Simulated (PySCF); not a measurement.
## Calculated properties of `C[S+](C)[AlH2-][NH][SiH3]`

Compound: C2H12AlNSSi.
Z-matrix (Å and degrees, PBE0-D3(BJ)/def2-SVP geometry), rows numbered from 1:
```
C 
S   1  1.8032
C   2  1.8034  1  101.55
Al  2  2.4872  1   98.51  3   103.46
N   4  1.8239  2   99.87  1    59.76
Si  5  1.7286  4  128.97  2    83.05
H   1  1.0984  2  105.86  3  -170.71
H   1  1.0997  2  110.22  3   -52.73
H   1  1.0984  2  110.27  3    70.21
H   3  1.0984  2  106.72  1   175.89
H   3  1.0985  2  110.08  1   -65.57
H   3  1.0997  2  110.33  1    57.12
H   4  1.5971  2   98.80  1  -178.41
H   4  1.6078  2   96.34  1   -55.99
H   5  1.0177  4  115.88  2  -102.81
H   6  1.5016  5  114.21  4   112.28
H   6  1.5035  5  112.63  4  -126.87
H   6  1.4957  5  107.71  4    -8.03
```

**PBE0-D3(BJ)/def2-SVP geometry optimisation, gas phase (PySCF)**

```
Point group                  : C1
Rotational constants A, B, C : 3.189, 0.855, 0.784 GHz
```

From wB97X-D/def2-SVPD ground state, ΔSCF and vertical TDDFT (core frozen in the response) (PySCF):

```
Dipole moment                                                     : 4.95 D
HOMO energy                                                       : -8.68 eV
LUMO energy                                                       : 1.49 eV
HOMO–LUMO gap                                                     : 10.17 eV
Lowest singlet excitation                                         : 5.92 eV (210 nm, f = 0.008)
Strongest line among the 10 lowest singlet transitions            : S8 at 7.45 eV (166 nm, f = 0.059)
Lowest triplet excitation (Tamm–Dancoff)                          : 5.71 eV
Static isotropic polarisability                                   : 111.9 au
Vertical ionisation energy                                        : 8.75 eV
Electronic spatial extent ⟨r²⟩ about the centre of nuclear charge : 1590 bohr²
```

**PBE0/pcSseg-1 ground state and GIAO shieldings, non-relativistic (PySCF)**

```
Lowest Hirshfeld atomic charge                              : -0.40 e on N5
Highest Hirshfeld atomic charge                             : +0.33 e on Al4
13C chemical shifts (computed TMS as zero) by class         : 21.4 (C1/C3) ppm
1H chemical shifts (computed TMS as zero) by class          : 4.71 (H16/H17/H18), 4.08 (H13/H14), 2.05 (H7/H8/H9/H10/H11/H12), -0.67 (H15) ppm
Isotropic shieldings of nuclei other than C and H, by class : 257 (N5), 419 (Al4), 407 (Si6), 592 (S2) ppm
Mayer bond orders between heavy atoms                       : C1–S2 0.97, S2–C3 0.97, S2–Al4 0.30, Al4–N5 0.81, N5–Si6 1.02
```

Monoisotopic mass (most abundant isotopes): 137.0275 u.

S1 lies 4.25 eV below the HOMO–LUMO gap; its leading configuration is HOMO→LUMO, weight 0.77. The largest Löwdin shares of the HOMO are 0.52 on N5, 0.12 on Si6, 0.08 on S2 and 0.06 on H16. The principal polarisabilities are 99.1, 109.0 and 127.5 au; their mean is the isotropic value. The polarisability is 16.58 Å³ as a volume (1 au = 0.148185 Å³), or 1.51 au for each of the 74 electrons.

One conformer (not necessarily the lowest) at the PBE0-D3(BJ)/def2-SVP geometry, without solvent or vibrations. NMR classes are plain means over equivalent atoms (diastereotopic ones count apart unless rotation or inversion swaps them), as if these changed places fast; in this geometry the members of some classes differ.

Wall time of the runs with 18 atoms in the input: PBE0/pcSseg-1 NMR shielding, 28 s; TDDFT wB97X-D/def2-SVPD, 3.1 min; PBE0-D3(BJ)/def2-SVP geometry optimisation, 3.6 min. They ran on one thread of Arm Neoverse V1. The times give a sense of scale, and aren't a controlled comparison. The hosts were shared with other jobs.
